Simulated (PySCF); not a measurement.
Problem. Give a PBE0-D3(BJ)/def2-SVP geometry of InChI=1S/C7H6F3O/c1-5-3-2-4-6(11-5)7(8,9)10/h2-4H,1H3/q+1. (Charge +1.)

Solution. 
```
atom  x, y, z in Å
C1    -2.4111   -0.6120    0.7083
C2    -1.1960    0.0100    0.1520
C3    -1.1245    1.1856   -0.5862
C4     0.1127    1.6328   -1.0337
C5     1.2712    0.8985   -0.7360
C6     1.1210   -0.2475   -0.0022
C7     2.2676   -1.1686    0.4232
F8     2.8516   -1.6548   -0.6584
F9     3.1483   -0.4561    1.1057
F10    1.8156   -2.1527    1.1684
O11   -0.0701   -0.6455    0.4047
H12   -2.9083    0.0881    1.3992
H13   -2.1666   -1.5387    1.2422
H14   -3.1266   -0.8314   -0.1002
H15   -2.0432    1.7354   -0.7995
H16    0.1847    2.5560   -1.6150
H17    2.2634    1.2145   -1.0633
```

Any rigid rotation of these coordinates is as good. Atoms count from 1 in this order. The 6-membered ring C2–C3–C4–C5–C6–O11 has internal angles of 117.5° to 123.9°; it is planar, 0.00 Å rms from its mean plane, widest ring torsion 0°. O11 (ring oxygen) is bent (angle 123.9°). C4 (aromatic CH carbon) is planar (angles 120.1°, 120.0° and 119.9°, sum 360.0°, 0.00 Å off the plane of its three neighbours). C2 (substituted aromatic carbon) is planar (angles 126.8°, 118.4° and 114.8°, sum 360.0°, 0.00 Å off the plane of its three neighbours).

Bonds between heavy atoms (Å): C1–C2 1.474, C2–C3 1.390, C3–C4 1.390, C4–C5 1.403, C5–C6 1.369, C6–C7 1.531, C7–F8 1.322, C7–F9 1.322, C7–F10 1.315, C6–O11 1.320, C2–O11 1.327.

Computed with PBE0-D3(BJ)/def2-SVP geometry optimisation, gas phase in PySCF.

Point group: near Cs, missed by 0.11 Å at most; the miss may be what the optimiser left on a soft mode. Not checked by PBE0-D3(BJ)/def2-SVP frequencies.

Cost: the PBE0-D3(BJ)/def2-SVP geometry optimisation behind this (17 atoms in its input) took 2.9 min (wall time) on one thread of Intel Xeon at 2.7 GHz, with a peak memory of 0.78 GiB. The host was shared with other jobs, which can slow a run.
